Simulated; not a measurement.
Results of a calculation; reference values are marked as such.
Task: Valence configurations of Bh III (all share [Rn]). Code: a radial shooting solver on a logarithmic mesh with Libxc functionals. Model: scalar-relativistic Kohn-Sham, PBE, spin-polarised, spherical densities, point nucleus; open shells are filled with parallel spins first (spin-orbit coupling, left out, can overturn this in heavy ions). Order these by energy: 5f14 6d3 7s2; 5f14 6d2 7s1 7p2; 5f14 6d5; 5f12 6d4 7s1 7p2; 5f13 6d5 7s1; 5f13 6d6; 5f14 6d4 7s1; 5f14 6d4.5 7s0.5; 5f13 6d4 7s1 7p1; 5f13 6d5 7p1.

Result: From the lowest, in eV above it: 5f14 6d4 7s1 0.000; 5f14 6d4.5 7s0.5 0.657; 5f14 6d3 7s2 1.337; 5f14 6d5 1.390; 5f14 6d2 7s1 7p2 19.494; 5f13 6d5 7s1 33.664; 5f13 6d6 37.549; 5f13 6d5 7p1 43.978; 5f13 6d4 7s1 7p1 44.134; 5f12 6d4 7s1 7p2 96.181. NIST lists [Rn] 5f14 6d4 7s1 as the ground configuration; this level of theory agrees among the configurations tried. The energies are those of spherical high-spin densities, not of single terms.

Timing: 10 timed runs behind this needed 0.51 to 0.56 s of wall time each (median 0.53 s), on one thread (processor not recorded).
